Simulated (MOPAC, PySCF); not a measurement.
CH4B2O, SMILES `C(B=B)O` (B–B–C–O torsion 143°, B–C–O–H torsion -6°), neutral singlet in the gas phase. 

Cartesian coordinates (Å):
```xyz
8

B      2.1194     0.2504    -0.1561
B      0.6376    -0.0560    -0.2951
C     -0.8260    -0.4187    -0.4177
O     -1.8233     0.5280    -0.0249
H      3.2577     0.4987    -0.0432
H     -1.0391    -0.7392    -1.4489
H     -0.9528    -1.3482     0.1702
H     -1.3736     1.2849     0.3668
```
Charge 0, spin multiplicity 1.

All levels are single points at this geometry (B3LYP-D3(BJ)/def2-TZVP); Pople sets use spherical d functions. Orbital energies aren't observables, and empty levels follow the basis.

```tsv
level	HOMO (eV)	LUMO (eV)	gap (eV)	dipole (D)	vertical IE, Delta-SCF (eV)
B3LYP-D3(BJ)/def2-TZVP in PySCF	-5.61	-4.01	1.60	1.18	7.96
PBE-D3(BJ)/def2-TZVP in PySCF	-4.77	-4.79	-0.03	0.78	–
B3LYP/3-21G in PySCF	-5.35	-3.80	1.55	1.04	–
HF/STO-3G in PySCF	-5.26	4.37	9.63	1.44	–
PM3 in MOPAC	-9.54	-1.41	8.14	0.72	–
PM6 in MOPAC	-7.15	-2.06	5.09	2.25	–
```
